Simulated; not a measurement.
Values are calculated unless marked as measured or tabulated.
Species: Rn LVIII. Configuration: [Ar] 3d10 4s1.

Level of theory: scalar-relativistic Kohn-Sham, LB94 model potential, spin-polarised, spherical densities, finite nucleus; open shells are filled with parallel spins first (spin-orbit coupling, left out, can overturn this in heavy ions); Fermi nuclear charge, rms radius 5.6915 fm (a radial shooting solver on a logarithmic mesh with Libxc functionals).

Energy parts (eV):
part                   energy
kinetic             661558.17
electron-nucleus  -1315322.41
Hartree              93101.45
(The LB94 potential has no energy functional, so no total or exchange-correlation energy is given.)

Orbitals (lengths in bohr, moments of r in powers of bohr; r(max) is where P^2 peaks):
| orbital | occ. | eigenvalue (eV) | r(max) |
|---|---|---|---|
| 1s up | 1 | -102278.2 | 0.009119 |
| 1s down | 1 | -102275.7 | 0.009120 |
| 2s up | 1 | -21369.69 | 0.05331 |
| 2s down | 1 | -21368.52 | 0.05331 |
| 2p up | 3 | -18648.75 | 0.04478 |
| 2p down | 3 | -18647.90 | 0.04478 |
| 3s up | 1 | -7601.023 | 0.1492 |
| 3s down | 1 | -7601.354 | 0.1493 |
| 3p up | 3 | -6824.240 | 0.1499 |
| 3p down | 3 | -6824.998 | 0.1499 |
| 3d up | 5 | -6110.317 | 0.1214 |
| 3d down | 5 | -6110.644 | 0.1214 |
| 4s up | 1 | -3809.920 | 0.3117 |
| 4s down | 0 | -3817.482 | 0.3116 |
| 4p up | 0 | -3512.645 | 0.3227 |
| 4p down | 0 | -3519.756 | 0.3226 |
| 5s up | 0 | -2294.148 | 0.5408 |
| 5s down | 0 | -2295.741 | 0.5404 |

The highest occupied level is 4s up at -3809.9 eV. The configuration is held as typed, so some empty levels lie below it. The electron density at the nucleus is 4.088e+06 e/bohr^3 (large components only). For comparison, the ionisation energy in NIST's Atomic Spectra Database is 3777 eV (semi-empirical). In exact Kohn-Sham theory the highest level is minus the ionisation energy, but local and semilocal functionals leave it too shallow, through self-interaction and a potential that decays too fast; potentials with the right tail come closer. Spin moment in Bohr magnetons: 1. The spin density at the nucleus is 21428 e/bohr^3 (1s 98, 2s 21, 3s 74, 4s 21234).

Time and hardware: the run behind this took 0.27 s of wall time on one thread (processor not recorded).
